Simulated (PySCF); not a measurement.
Screening by computed properties: pick the candidate that meets the target.

Species are written as SMILES; each is one conformer at its optimised geometry, gas phase, non-relativistic unless stated. Electronic properties by PySCF.

Dipoles, sizes and rotational constants follow the conformer. The torsions of the flexible species, by atom-mapped SMILES:
- `[CH3:1][Si@@H:2]1[CH:3]=[CH:4][CH:5]=[C:6]1[CH:7]1[CH2:8][CH2:9]1`: C5–C6–C7–C8 -37°
- `[CH3:1][CH:2]([CH3:3])[C:4]([CH3:5])([CH3:6])[S:7](=[O:8])(=[O:9])[Cl:10]`: C1–C2–C4–C5 53°, C2–C4–S7–O8 -170°
- `[CH3:1][c:2]1[cH:3][c:4]([F:5])[c:6]([CH:7]2[CH2:8][CH2:9]2)[n:10][n:11]1`: C4–C6–C7–C8 148°
- `[CH3:1][CH2:2][CH2:3][C:4]([CH3:5])([CH3:6])[S:7](=[O:8])(=[O:9])[Cl:10]`: C1–C2–C3–C4 180°, C2–C3–C4–C5 -66°, C3–C4–S7–O8 -175°
- `[cH:1]1[cH:2][c:3]([PH:4][c:5]2[cH:6][cH:7][o:8][cH:9]2)[cH:10][o:11]1`: C2–C3–P4–C5 59°, C3–P4–C5–C6 -152°

**Question.** Wanted: HOMO–LUMO gap below 6 eV (PBE0/pcSseg-1) and dipole moment below 2 D (PBE0/pcSseg-1), at GFN2-xTB geometries. Which candidate meets both?
A. `CC(C)C(C)(C)S(=O)(=O)Cl`
B. `Fc1c(F)c(F)c(F)c(F)c1F`
C. `c1cc(Pc2ccoc2)co1`
D. `C(CCC)(C)(C)S(=O)(Cl)=O`
E. `C[Si@@H]1C=CC=C1C1CC1`
F. `c1(C)cc(c(C2CC2)nn1)F`

**Answer.** E. Computed values:
```csv
species,HOMO–LUMO gap,dipole moment
C[Si@@H]1C=CC=C1C1CC1,4.72 eV,0.88 D
c1(C)cc(c(C2CC2)nn1)F,5.35 eV,2.35 D
c1cc(Pc2ccoc2)co1,6.47 eV,1.14 D
Fc1c(F)c(F)c(F)c(F)c1F,6.94 eV,0.00 D
CC(C)C(C)(C)S(=O)(=O)Cl,7.46 eV,4.73 D
C(CCC)(C)(C)S(=O)(Cl)=O,7.60 eV,4.93 D
```

Run times: 6 timed runs behind this (PBE0/pcSseg-1 NMR shielding; inputs of 12 to 23 atoms) needed 26 s to 3 min of wall time each (median 62 s), on one thread of Arm Neoverse V1 or Arm Neoverse V2 (where recorded). Some hosts were shared with other jobs.
